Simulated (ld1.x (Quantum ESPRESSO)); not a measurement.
LDA (PZ) ultrasoft dataset for ytterbium (Yb), scalar-relativistic all-electron reference.

The input file (ld1.x (Quantum ESPRESSO) 7.5):

```
&input
   title='Yb', zed=70., rel=1, dft='PZ', iswitch=3,
   config='[Xe] 4f14 5d0 6s2 6p0',
   nld=4, rlderiv=3.95, eminld=-6.0, emaxld=5.0, deld=0.02
 /
 &inputp
   pseudotype=3, tm=.true., lloc=-1, rcloc=3.45,
   nlcc=.false.,
   which_augfun='PSQ', rmatch_augfun=1.10,
   file_pseudopw='Yb.UPF', file_wfcaegen='ae.wfc', file_wfcncgen='nc.wfc', file_beta='beta', file_chi='chi', file_wfcusgen='us.wfc'
 /
8
5S  1  0   2.00   0.00  1.55  1.80  0.0
6S  2  0   2.00   0.00  1.55  1.80  0.0
5P  2  1   6.00   0.00  2.00  2.35  0.0
6P  3  1   0.00   0.00  2.00  2.35  0.0
5D  3  2   0.00   0.00  2.80  3.65  0.0
5D  3  2   0.00   1.80  2.80  3.65  0.0
4F  4  3  14.00   0.00  1.00  1.20  0.0
4F  4  3   0.00   4.25  1.00  1.20  0.0
 &test
   configts(1)='4f14 5s2 5p6 5d0 6s2 6p0'
 /
```

Command:

```bash
ld1.x < Yb.in > Yb.out
```

Resulting log (shortened: banner, matrices, multipoles, cross overlaps and the repeated all-electron block are left out):

```
[... start of the log left out ...]
     s(3S/3S) =  1.000000  <r> =   0.2169  <r2> =    0.0538  r(max) =   0.1997
     s(3P/3P) =  1.000000  <r> =   0.2164  <r2> =    0.0543  r(max) =   0.1972
     s(4S/4S) =  1.000000  <r> =   0.4881  <r2> =    0.2691  r(max) =   0.4557
     s(4P/4P) =  1.000000  <r> =   0.5185  <r2> =    0.3061  r(max) =   0.4790
     s(3D/3D) =  1.000000  <r> =   0.1962  <r2> =    0.0451  r(max) =   0.1595
     s(5S/5S) =  1.000000  <r> =   1.2077  <r2> =    1.6460  r(max) =   1.0661
     s(5P/5P) =  1.000000  <r> =   1.4524  <r2> =    2.4142  r(max) =   1.2386
     s(4D/4D) =  1.000000  <r> =   0.5603  <r2> =    0.3648  r(max) =   0.4912
     s(4F/4F) =  1.000001  <r> =   0.7911  <r2> =    0.8857  r(max) =   0.4851
     s(5D/5D) =  1.000000  <r> =   3.7002  <r2> =   18.1240  r(max) =   2.1202
     s(6S/6S) =  1.000000  <r> =   3.8699  <r2> =   17.1301  r(max) =   3.2027
     s(6P/6P) =  1.000000  <r> =   5.7177  <r2> =   37.9214  r(max) =   4.6600

     ------------------------ End of All-electron run ------------------------

     --------------------- Generating US pseudopotential ---------------------

      Generating local potential from pseudized AE potential:
      Matching radius rcloc =   3.4500

      Local pseudo, rcloc= 3.409 Estimated cut-off energy=     2.07 Ry
      Wfc-us  5S rcutus= 1.780  Estimated cut-off energy=    16.93 Ry
      Wfc-us  6S rcutus= 1.780  Estimated cut-off energy=    33.07 Ry
      Wfc-us  5P rcutus= 2.343  Estimated cut-off energy=    15.51 Ry
      Wfc-us  6P rcutus= 2.343  Estimated cut-off energy=    28.77 Ry
      Wfc-us  5D rcutus= 3.675  Estimated cut-off energy=     8.41 Ry
      Wfc-us  5D rcutus= 3.675  Estimated cut-off energy=     8.78 Ry
      Wfc-us  4F rcutus= 1.193  Estimated cut-off energy=   111.54 Ry
      Wfc-us  4F rcutus= 1.193  Estimated cut-off energy=    94.70 Ry

 %%%%%%%%%%%%%%%%%%%%%%%%%%%%%%%%%%%%%%%%%%%%%%%%%%%%%%%%%%%%%%%%%%%%%%%%%%%%%%
     Error in routine find_q (1):
     too many iterations
 %%%%%%%%%%%%%%%%%%%%%%%%%%%%%%%%%%%%%%%%%%%%%%%%%%%%%%%%%%%%%%%%%%%%%%%%%%%%%%

     stopping ...
```

The run stopped because no Bessel wave vectors were found that match the logarithmic derivative at the chosen radius.

The run took about 0.19 s on one core of a shared server CPU.
